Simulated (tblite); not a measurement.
Record of a relaxation.

Species: C8H11 (doublet state).
Bonds: C1–C2, C2–C3 (double), C3–C4, C4–C5 (double), C5–C6, C6–C7, C6–C8, C2–C6. Hydrogens: H9, H10 on C1; H11 on C3; H12 on C4; H13 on C5; H14, H15, H16 on C7; H17, H18, H19 on C8.
Bond orders are those of one Lewis drawing.

Computed with GFN2-xTB (tblite), gas phase: L-BFGS steps from a force-field or distance-geometry start until the largest atomic force falls under 0.01 eV/Å. 6 of its 73 geometries are shown.

Step 0: E = -615.2178 eV, largest atomic force 4.121 eV/Å
```
atom  x, y, z in Å  |  force x, y, z in eV/Å
C1      2.258   -0.501    0.241   -3.147   0.440  -1.817
C2      0.988    0.297    0.172    3.265  -2.499   0.274
C3      0.998    1.614    0.331   -0.842   2.563  -0.138
C4     -0.381    2.110    0.212    1.413   1.200   0.463
C5     -1.208    1.097    0.021   -1.113  -0.492  -0.163
C6     -0.411   -0.169   -0.035   -0.334  -0.247   0.372
C7     -0.584   -0.864   -1.357   -1.544  -0.579  -0.568
C8     -0.836   -1.141    1.035    0.353  -0.181   1.213
H9      2.085   -1.587    0.279    0.362   0.539   0.183
H10     2.920   -0.180   -0.571    0.304  -0.075   1.055
H11     1.878    2.227    0.498   -0.389  -0.076  -0.003
H12    -0.627    3.160    0.311   -0.005  -0.184  -0.052
H13    -2.307    1.126   -0.102    0.965  -0.051   0.067
H14    -0.860   -0.126   -2.131    0.565  -0.566   0.070
H15     0.292   -1.470   -1.588   -0.279   0.177  -0.295
H16    -1.486   -1.527   -1.206    0.941   0.410  -0.656
H17    -1.922   -1.324    0.939    0.689  -0.209   0.293
H18    -0.212   -2.054    0.917   -0.780   0.401   0.258
H19    -0.595   -0.678    2.024   -0.424  -0.572  -0.557
```

Step 14: E = -616.5151 eV, largest atomic force 0.287 eV/Å
```
atom  x, y, z in Å  |  force x, y, z in eV/Å
C1      2.114   -0.499    0.024    0.070  -0.060  -0.076
C2      1.022    0.290    0.084    0.020  -0.024  -0.019
C3      0.991    1.694    0.211    0.040  -0.056   0.236
C4     -0.338    2.133    0.215    0.153   0.058  -0.041
C5     -1.185    1.083    0.054    0.014   0.173   0.101
C6     -0.419   -0.203   -0.023   -0.063  -0.082   0.032
C7     -0.640   -0.891   -1.377   -0.019  -0.083  -0.152
C8     -0.820   -1.157    1.110   -0.039  -0.129   0.189
H9      1.999   -1.566   -0.011    0.120  -0.151  -0.066
H10     3.121   -0.110   -0.035   -0.221  -0.004   0.183
H11     1.853    2.308    0.388    0.070   0.056  -0.119
H12    -0.607    3.165    0.327   -0.172   0.136  -0.038
H13    -2.248    1.162   -0.027   -0.220  -0.160   0.034
H14    -0.770   -0.148   -2.160    0.062   0.025  -0.033
H15     0.225   -1.499   -1.624    0.011  -0.080  -0.037
H16    -1.518   -1.535   -1.375   -0.016   0.106   0.116
H17    -1.883   -1.386    1.066   -0.020   0.053  -0.143
H18    -0.277   -2.097    1.052    0.093   0.014  -0.139
H19    -0.629   -0.736    2.093    0.119   0.207  -0.029
```

Step 29: E = -616.5821 eV, largest atomic force 0.130 eV/Å
```
atom  x, y, z in Å  |  force x, y, z in eV/Å
C1      2.117   -0.510    0.047    0.016   0.069   0.004
C2      1.022    0.278    0.069   -0.069  -0.009   0.039
C3      0.985    1.680    0.226   -0.001   0.054   0.017
C4     -0.347    2.126    0.211    0.008   0.050   0.053
C5     -1.196    1.074    0.064    0.014   0.044  -0.017
C6     -0.418   -0.204   -0.050   -0.074   0.027  -0.065
C7     -0.671   -0.886   -1.401    0.003  -0.033  -0.009
C8     -0.785   -1.147    1.099    0.020   0.005  -0.014
H9      2.048   -1.572   -0.086   -0.005  -0.130   0.007
H10     3.107   -0.103    0.167   -0.046   0.026  -0.029
H11     1.855    2.297    0.350    0.008   0.059  -0.020
H12    -0.637    3.158    0.314   -0.016   0.003  -0.003
H13    -2.271    1.101    0.038    0.070   0.021  -0.025
H14    -0.690   -0.154   -2.208    0.050  -0.026   0.076
H15     0.126   -1.598   -1.599   -0.061  -0.065  -0.045
H16    -1.624   -1.412   -1.387    0.028   0.033  -0.023
H17    -1.848   -1.381    1.069    0.016  -0.042  -0.029
H18    -0.213   -2.066    1.019   -0.009  -0.061   0.055
H19    -0.568   -0.672    2.052    0.047  -0.024   0.028
```

Step 43: E = -616.5995 eV, largest atomic force 0.083 eV/Å
```
atom  x, y, z in Å  |  force x, y, z in eV/Å
C1      2.116   -0.497    0.057   -0.044  -0.057   0.036
C2      1.017    0.286    0.066    0.048  -0.019  -0.051
C3      0.978    1.690    0.229   -0.008  -0.015  -0.016
C4     -0.354    2.127    0.223   -0.036  -0.005  -0.001
C5     -1.198    1.072    0.061    0.004  -0.017  -0.039
C6     -0.419   -0.207   -0.059    0.034   0.017   0.014
C7     -0.692   -0.889   -1.407    0.012   0.035   0.043
C8     -0.749   -1.162    1.093   -0.021   0.005   0.002
H9      2.054   -1.568   -0.039    0.017   0.072  -0.037
H10     3.098   -0.074    0.178    0.002  -0.009  -0.027
H11     1.844    2.317    0.342   -0.001  -0.002   0.007
H12    -0.657    3.154    0.335   -0.001   0.036  -0.004
H13    -2.271    1.109    0.001    0.018  -0.018   0.024
H14    -0.547   -0.188   -2.224    0.018   0.038  -0.004
H15    -0.023   -1.732   -1.558    0.009  -0.020   0.056
H16    -1.719   -1.248   -1.434   -0.007  -0.006  -0.021
H17    -1.804   -1.423    1.078   -0.048  -0.020  -0.009
H18    -0.163   -2.073    1.007    0.000  -0.002   0.006
H19    -0.521   -0.687    2.044    0.004  -0.012   0.021
```

Step 58: E = -616.6059 eV, largest atomic force 0.026 eV/Å
```
atom  x, y, z in Å  |  force x, y, z in eV/Å
C1      2.115   -0.492    0.036    0.010  -0.001  -0.002
C2      1.016    0.290    0.074    0.010  -0.008   0.010
C3      0.973    1.695    0.227    0.006  -0.008  -0.005
C4     -0.361    2.130    0.217    0.000  -0.001  -0.005
C5     -1.202    1.070    0.071    0.002  -0.001   0.013
C6     -0.419   -0.206   -0.037    0.004  -0.001  -0.014
C7     -0.673   -0.884   -1.388    0.001   0.001  -0.019
C8     -0.763   -1.173    1.102   -0.006   0.009  -0.008
H9      2.052   -1.560   -0.082    0.006   0.023   0.002
H10     3.101   -0.069    0.124   -0.009  -0.009  -0.002
H11     1.835    2.326    0.334    0.009  -0.001  -0.006
H12    -0.662    3.160    0.310   -0.015   0.004   0.011
H13    -2.275    1.097    0.025   -0.003   0.000   0.006
H14    -0.441   -0.199   -2.200    0.002  -0.003  -0.012
H15    -0.049   -1.768   -1.491   -0.009   0.003   0.001
H16    -1.717   -1.181   -1.469    0.011   0.001  -0.002
H17    -1.818   -1.434    1.064    0.000  -0.011   0.013
H18    -0.173   -2.082    1.011   -0.012   0.007   0.022
H19    -0.549   -0.712    2.064   -0.008  -0.004  -0.002
```

Step 72: E = -616.6065 eV, largest atomic force 0.009 eV/Å
```
atom  x, y, z in Å  |  force x, y, z in eV/Å
C1      2.118   -0.490    0.033    0.001   0.006  -0.006
C2      1.017    0.288    0.072   -0.004   0.007   0.000
C3      0.973    1.693    0.223   -0.001   0.005   0.001
C4     -0.362    2.127    0.221    0.001   0.001   0.000
C5     -1.201    1.067    0.076   -0.002   0.002  -0.004
C6     -0.418   -0.209   -0.038   -0.001  -0.001   0.004
C7     -0.671   -0.884   -1.391    0.002   0.000  -0.001
C8     -0.767   -1.171    1.103   -0.002  -0.003   0.002
H9      2.059   -1.557   -0.085    0.003  -0.007   0.000
H10     3.103   -0.064    0.117   -0.001  -0.004   0.001
H11     1.836    2.325    0.323    0.002  -0.001   0.001
H12    -0.667    3.155    0.322    0.005  -0.001   0.002
H13    -2.274    1.093    0.039   -0.006   0.000   0.000
H14    -0.417   -0.205   -2.202    0.002   0.001  -0.003
H15    -0.062   -1.780   -1.486   -0.001  -0.003  -0.001
H16    -1.718   -1.163   -1.484    0.000  -0.002   0.005
H17    -1.821   -1.437    1.061    0.001  -0.002  -0.003
H18    -0.175   -2.079    1.026    0.002   0.003   0.004
H19    -0.563   -0.703    2.063   -0.001  -0.001  -0.002
```

Question: Summarise the path.

Answer: The energy falls by 32.02 kcal/mol from step 0 to step 72; nine tenths of that is first reached at step 12. It falls at every step. The largest force goes from 4.121 to 0.009 eV/Å. Among the bonds C1–C2 changes most, from 1.502 to 1.349 Å; the atoms move by 0.290 Å rms after alignment.

Question: Follow the three bonds and two angles with the largest change from start to end.

Answer: 
```tsv
step	E above end (kcal/mol)	largest force (eV/Å)	C1–C2 (Å)	C2=C3 (Å)	C3–C4 (Å)	C2–C1–H10 (°)	C2–C1–H9 (°)
0	32.02	4.121	1.502	1.326	1.470	108.7	113.2
3	13.58	1.091	1.361	1.384	1.407	117.2	123.0
6	8.05	0.655	1.364	1.404	1.414	120.8	123.6
9	5.19	0.500	1.357	1.418	1.413	120.5	120.5
13	2.47	0.443	1.349	1.407	1.399	122.7	119.8
16	1.34	0.247	1.348	1.415	1.403	122.8	120.4
19	0.97	0.150	1.349	1.413	1.403	121.1	121.9
22	0.87	0.071	1.350	1.414	1.405	120.9	122.3
25	0.77	0.119	1.350	1.413	1.404	121.3	122.0
28	0.63	0.121	1.350	1.411	1.404	121.5	121.8
31	0.46	0.154	1.350	1.413	1.405	121.5	122.3
34	0.35	0.105	1.351	1.415	1.404	121.0	122.5
38	0.26	0.089	1.348	1.413	1.403	120.8	122.0
41	0.20	0.068	1.349	1.414	1.402	121.0	122.0
44	0.14	0.062	1.350	1.414	1.404	121.0	122.0
47	0.11	0.045	1.349	1.414	1.404	121.1	122.1
50	0.08	0.054	1.350	1.414	1.403	121.2	122.4
53	0.05	0.048	1.349	1.414	1.404	121.0	122.2
56	0.02	0.062	1.349	1.414	1.404	120.9	122.0
59	0.01	0.024	1.349	1.414	1.403	121.1	122.1
63	0.01	0.017	1.349	1.414	1.404	121.2	122.0
66	0.00	0.012	1.349	1.414	1.404	121.1	122.1
69	0.00	0.014	1.349	1.414	1.404	121.1	122.1
72	0.00	0.009	1.349	1.414	1.404	121.0	122.1
```

What follows is the cost of the whole relaxation. The run took 0.41 s of wall time on an Arm Neoverse V2 with one thread, shared host with 96 logical CPUs at a one-minute load of 94.
